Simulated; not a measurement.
System: sum formula MoOCl3, net charge 0, doublet state. The spin state was set by rule; other spins were not relaxed. 
Geometry from a B3LYP-D3(BJ)/def2-TZVP optimisation:
SMILES: [O]=[Mo]([Cl])([Cl])[Cl]
```xyz
5

Mo     0.2094    -0.1352    -0.1817
O      1.6866    -0.6764    -0.7115
Cl     0.6596     0.8721     1.7932
Cl    -0.7067     1.5327    -1.4060
Cl    -1.2638    -1.7525     0.3966
```
Charge 0, spin multiplicity 2.

Property: atomisation energy (electronic, to ground-state atoms), in eV. Valence correlation only, unless marked. Open shells are spin-unrestricted. No spin-orbit coupling. Frozen are the shells of the preceding noble gas and the d and f shells that filled before the atom's block. In def2 rows, elements after Kr have scalar-relativistic effective core potentials. STO-3G rows are all-electron and non-relativistic. The coupled-cluster limit lacks core correlation, which all-electron functionals hold. Basis-set limits of correlation are two-point, X^-3; Hartree-Fock from the larger set. [CCSD(T)-MP2]/basis is that difference in the basis named. The program attaches cautions to a run behind HF/STO-3G: large difference.

```csv
level,program,atomisation energy (eV)
HF/STO-3G,unnamed code,13.68
HF/def2-SVP,unnamed code,8.02
HF/def2-TZVPPD,unnamed code,8.48
PBE-D3(BJ)/def2-TZVPD,unnamed code + dftd3,19.51
revPBE-D3(BJ)/def2-TZVPD,unnamed code + dftd3,18.72
r2SCAN-D3(BJ)/def2-TZVPD,unnamed code + dftd3,18.36
PBE0-D3(BJ)/def2-TZVP,unnamed code + dftd3,17.71
PBE0/def2-TZVP,unnamed code,17.50
PBE0/def2-TZVPD,unnamed code,17.50
LC-wPBE-D3(BJ)/def2-TZVPD,unnamed code + dftd3,17.36
LC-wPBE-D4/def2-TZVPD,unnamed code + dftd4,17.37
MP2/def2-TZVPP,unnamed code,18.67
MP2/def2-TZVPPD,unnamed code,18.72
RI-MP2/def2-TZVPP,unnamed code,18.66
RI-MP2/def2-TZVPPD,unnamed code,18.71
"RI-MP2/CBS(def2-TZVPP,def2-QZVPP)",unnamed code,19.47
CCSD/def2-SVP,unnamed code,15.06
CCSD(T)/def2-SVP,unnamed code,16.00
CCSD(T)/def2-TZVPPD,unnamed code,17.24
"RI-MP2/CBS(def2-TZVPP,def2-QZVPP)+[CCSD(T)-MP2]/def2-TZVPP",unnamed code,17.99
"RI-MP2/CBS(def2-TZVPPD,def2-QZVPPD)+[CCSD(T)-MP2]/def2-TZVPPD",unnamed code,17.98
```
